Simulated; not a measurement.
All-electron atom: Ts I in [Rn] 5f14 6d10 7s2 7p5 (a chosen configuration; the ground configuration is not known).

Method: Dirac Kohn-Sham, RPBE, spin-unpolarised, spherical densities, finite nucleus; open shells are shared between the two j in proportion to 2j + 1; Fermi nuclear charge, rms radius 6.13 fm (estimated from 0.836 A^(1/3) + 0.57 fm); computed with a radial shooting solver on a logarithmic mesh with Libxc functionals.

Energy parts (hartree):
part                        energy
total                  -53528.2032
kinetic                 80803.6502
electron-nucleus      -152276.5550
Hartree                 18717.3474
exchange-correlation     -772.6459

Orbitals (lengths in bohr, moments of r in powers of bohr; r(90%) holds 90 % of the orbital's charge):
orbital     occ.  eigenvalue (hartree)      <r^2>       <r>   <1/r>  r(90%)
1s1/2          2             -7945.450  0.0001198  0.008989   209.6  0.0173
2s1/2          2             -1651.595   0.001683   0.03680   57.22  0.0600
2p1/2          2             -1618.112   0.001050   0.02801   58.86  0.0499
2p3/2          4             -1102.677   0.002197   0.04237   30.32  0.0692
3s1/2          2             -447.5249    0.01127   0.09839   19.72   0.147
3p1/2          2             -429.3588   0.009707   0.09029   20.00   0.139
3p3/2          4             -303.7430    0.01569    0.1159   12.43   0.174
3d3/2          4             -273.5745    0.01142   0.09851   12.33   0.154
3d5/2          6             -253.4460    0.01291    0.1053   11.33   0.162
4s1/2          2             -131.0613    0.05069    0.2113   8.309   0.304
4p1/2          2             -121.7405    0.04865    0.2060   8.304   0.300
4p3/2          4             -85.41364    0.07234    0.2522   5.747   0.364
4d3/2          4             -70.57988    0.06809    0.2430   5.579   0.359
4d5/2          6             -65.02896    0.07463    0.2548   5.218   0.375
4f5/2          6             -45.63680    0.06289    0.2337   5.011   0.355
4f7/2          8             -43.97997    0.06572    0.2392   4.877   0.362
5s1/2          2             -35.81482     0.1930    0.4151   3.840   0.584
5p1/2          2             -31.48470     0.1977    0.4191   3.761   0.594
5p3/2          4             -20.74913     0.2887    0.5071   2.773   0.717
5d3/2          4             -14.35549     0.3190    0.5307   2.577   0.763
5d5/2          6             -12.88956     0.3492    0.5555   2.428   0.798
5f5/2          6              -5.23476     0.4436    0.6200   2.092   0.923
5f7/2          8              -4.89876     0.4644    0.6344   2.037   0.945
6s1/2          2              -7.45607     0.7577    0.8251   1.750    1.16
6p1/2          2              -5.77704     0.8404    0.8675   1.650    1.22
6p3/2          4              -3.26789      1.305     1.081   1.229    1.53
6d3/2          4              -1.25068      1.942     1.309  0.9989    1.91
6d5/2          6              -1.02148      2.212     1.395  0.9300    2.04
7s1/2          2              -0.87824      3.976     1.885  0.6989    2.70
7p1/2    1.66667              -0.45770      5.509     2.205  0.5914    3.23
7p3/2    3.33333              -0.17298      11.47     3.154  0.4006    4.74

The highest occupied level is 7p3/2 at -4.707 eV. The electron density at the nucleus is 5.556e+07 e/bohr^3.

Time and hardware: the calculation behind this needed 0.26 s on one thread of Intel Xeon Platinum 8488C. The host was shared with other jobs.
